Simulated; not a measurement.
The numbers below are computed, except where a source is named.
Initial-state core-level shifts of the lawrencium ion Lr2+ when its valence configuration changes from [Rn] 5f14 7s1. Code: a radial shooting solver on a logarithmic mesh with Libxc functionals. Model: scalar-relativistic Kohn-Sham, r2SCAN, spin-polarised, spherical densities, finite nucleus; open shells are filled with parallel spins first (spin-orbit coupling, left out, can overturn this in heavy ions); meta-GGA in the generalised Kohn-Sham scheme; Fermi nuclear charge, rms radius 5.95 fm (estimated from 0.836 A^(1/3) + 0.57 fm). Shifts are changes of the shell-averaged eigenvalues in eV (positive: less bound); the change of the density at the nucleus, which sets a Mossbauer isomer shift, is in e/bohr^3, on a base of 1.781e+07.

valence                    2s       3s       5s       5d  density at nucleus
5f13 7s1 7p1          -10.423  -10.767  -10.578  -10.089                +333
5f14 7p1               -1.844   -1.836   -1.843   -1.843                -583
5f13 6d1 7s1           -6.746   -7.122   -6.938   -6.420                +318
5f14 7s0.5 7p0.5       -0.940   -0.936   -0.939   -0.938                -301
5f13 7p2              -12.167  -12.504  -12.318  -11.825                -305
5f14 6d0.5 7s0.5       +0.815   +0.804   +0.806   +0.827                -300
5f13 7s2               -8.786   -9.135   -8.937   -8.453               +1011
5f13 6d0.5 7s1 7p0.5   -8.602   -8.963   -8.778   -8.274                +318
5f14 6d1               +1.640   +1.619   +1.622   +1.662                -605

Timing: 10 timed runs behind this needed 0.33 to 0.36 s of wall time each (median 0.34 s), on one thread (processor not recorded).
